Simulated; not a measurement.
Values are calculated unless marked as measured or tabulated.
Species: the rutherfordium ion Rf5+. Configuration: [Rn] 5f12 7s1 (not the ground configuration).

Level of theory: scalar-relativistic Kohn-Sham, BLYP, spin-polarised, spherical densities, finite nucleus; open shells are filled with parallel spins first (spin-orbit coupling, left out, can overturn this in heavy ions); Fermi nuclear charge, rms radius 5.95 fm (estimated from 0.836 A^(1/3) + 0.57 fm) (a radial shooting solver on a logarithmic mesh with Libxc functionals).

Energy parts (eV):
| part | energy |
|---|---|
| total | -1046442.98 |
| kinetic | 1308886.81 |
| electron-nucleus | -2714096.43 |
| Hartree | 374858.80 |
| exchange-correlation | -16092.15 |

Orbitals (lengths in bohr, moments of r in powers of bohr; r(90%) holds 90 % of the orbital's charge):
orbital  occ.  eigenvalue (eV)  r(90%)       <r^4>
1s up       1        -157726.4  0.0211   9.864e-08
1s down     1        -157726.4  0.0211   9.864e-08
2s up       1        -31051.90  0.0742  0.00001262
2s down     1        -31051.87  0.0742  0.00001262
2p up       3        -24484.87  0.0751  0.00001337
2p down     3        -24484.84  0.0751  0.00001337
3s up       1        -8189.524   0.180   0.0004447
3s down     1        -8189.126   0.180   0.0004447
3p up       3        -6414.854   0.194   0.0005947
3p down     3        -6414.424   0.194   0.0005947
3d up       5        -5160.793   0.183   0.0004697
3d down     5        -5160.446   0.183   0.0004696
4s up       1        -2282.580   0.374    0.008481
4s down     1        -2282.315   0.374    0.008481
4p up       3        -1706.057   0.414     0.01274
4p down     3        -1705.834   0.414     0.01274
4d up       5        -1228.141   0.437     0.01556
4d down     5        -1227.889   0.437     0.01555
4f up       7        -757.6430   0.435     0.01510
4f down     7        -757.2550   0.435     0.01509
5s up       1        -594.0488   0.738      0.1318
5s down     1        -592.9292   0.738      0.1315
5p up       3        -406.4260   0.848      0.2283
5p down     3        -405.0401   0.848      0.2279
5d up       5        -238.7598   0.989      0.4166
5d down     5        -237.2312   0.989      0.4167
5f up       7         -84.2767    1.36       1.505
5f down     5         -82.7960    1.37       1.526
6s up       1        -141.3208    1.56       2.638
6s down     1        -140.1212    1.57       2.654
6p up       3         -93.6404    1.94       6.120
6p down     3         -92.6804    1.94       6.135
7s up       1         -50.2598    3.30       52.52
7s down     0         -49.3052    3.32       53.79

The highest occupied level is 7s up at -50.260 eV. The spin density at the nucleus is 1193 e/bohr^3 (1s 3, 2s -2, 3s -18, 4s 17, 5s -51, 6s 38, 7s 1204). The electron density at the nucleus is 1.952e+07 e/bohr^3 (large components only). The density falls to 0.001 e/bohr^3 at r = 3.49 bohr.

Cost: the calculation behind this took 0.45 s of wall time on one thread (processor not recorded).
